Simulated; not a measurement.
Values are calculated unless marked as measured or tabulated.
Dipole-allowed excitations along the series with 80 electrons in [Hg]. Code: a radial shooting solver on a logarithmic mesh with Libxc functionals. Model: scalar-relativistic Kohn-Sham, exchange-only LDA, spin-polarised, spherical densities, finite nucleus; Fermi nuclear charge, rms radius of each element as measured or else 0.836 A^(1/3) + 0.57 fm. Time-dependent linear response with the Hartree and adiabatic exchange-only LDA kernel, continuum included through the Sternheimer equations, no spin-orbit coupling, so fine structure and intercombination lines are absent. Lines are the poles of the dipole polarisability below minus the highest occupied eigenvalue, found on a grid refined at the orbital gaps; the lowest seven at most are given, and weak or close lines can be missed. The first line takes the name of the lowest orbital gap if no other gap lies below it; otherwise a line is named after a gap within 0.6 % of it, if that gap stands alone.

species  -e(HOMO) (eV)  lowest orbital gap (eV)  first line (eV)     f  strongest line (eV)  its f  static alpha (bohr^3)
Bk17+           334.14             6s-6p 49.299   53.546 (6s-6p)  1.96  166.95 (unassigned)   8.06                 0.9166
Cf18+           363.22             6s-6p 52.825   57.207 (6s-6p)  1.98  169.76 (unassigned)   5.93                 0.8207
Es19+           393.38             6s-6p 56.515   61.028 (6s-6p)  2.00  174.14 (unassigned)   6.70                 0.7374

Timing: 3 timed runs behind this took 21 to 26 s of wall time each, on one thread (processor not recorded).
